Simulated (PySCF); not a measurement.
Species: 4-ethylbenzaldehyde, C₉H₁₀O.
Atom-mapped SMILES: `[CH3:1][CH2:2][c:3]1[cH:4][cH:5][c:6]([CH:7]=[O:8])[cH:9][cH:10]1` (hydrogens: H11, H12, H13 on C1; H14, H15 on C2; H16 on C4; H17 on C5; H18 on C7; H19 on C9; H20 on C10)

Theory: PySCF, PBE0-D3(BJ)/def2-SVP geometry optimisation, gas phase.

Q: List the bond lengths, angles and torsions at this level.

A: 
```
                  bond  length (Å)     order
                 C1–C2       1.527    single
                 C2–C3       1.504    single
         C3–C4, C3–C10       1.402  aromatic
         C4–C5, C9–C10       1.389  aromatic
          C5–C6, C6–C9       1.399  aromatic
                 C6–C7       1.477    single
                 C7=O8       1.206    double
C1–H11, C1–H12, C1–H13       1.101    single
        C2–H14, C2–H15       1.102    single
       C4–H16, C10–H20       1.094    single
        C5–H17, C9–H19       1.094    single
                C7–H18       1.121    single
```

Bonds in one row agree within 0.01 Å and their mean is given. Orders are formal, as drawn. A selection of angles:
```
     angle  degrees
 C2–C1–H11    111.0
H11–C1–H12    108.1
  C1–C2–C3    112.4
 C1–C2–H14    109.5
 C3–C2–H14    109.3
H14–C2–H15    106.5
  C2–C3–C4    120.5
 C2–C3–C10    120.9
 C4–C3–C10    118.6
  C3–C4–C5    120.9
 C3–C4–H16    119.2
 C5–C4–H16    119.8
  C4–C5–C6    120.0
 C4–C5–H17    121.7
 C6–C5–H17    118.3
  C5–C6–C7    120.2
  C5–C6–C9    119.5
  C6–C7–O8    124.8
 C6–C7–H18    114.3
 O8–C7–H18    120.9
 C6–C9–H19    119.5
C10–C9–H19    120.3
```

Torsions: C1–C2–C3–C4 -84° (synclinal); C5–C6–C7–O8 1° (synperiplanar). The mirror-image conformer, all signs reversed, is as good.

The 6-membered ring C3–C4–C5–C6–C9–C10 has internal angles of 118.6° to 120.9°; it is planar, 0.00 Å rms from its mean plane, widest ring torsion 0°. The 9 C–C bonds span 1.387 Å (C4–C5, aromatic) to 1.527 Å (C1–C2, drawn single), a spread of 0.140 Å. Of the pairs four or more bonds apart, O8···H17 is among the closest relative to their van der Waals radii: 2.57 Å, 95 % of the sum of Bondi's values.

Point group: C1 (no symmetry element, even within 0.4 Å). PBE0-D3(BJ)/def2-SVP frequencies: not computed here. The numbers are those of one conformer.

The PBE0-D3(BJ)/def2-SVP geometry optimisation behind this (20 atoms in its input) took 2.9 min of wall time on one thread (processor not recorded).
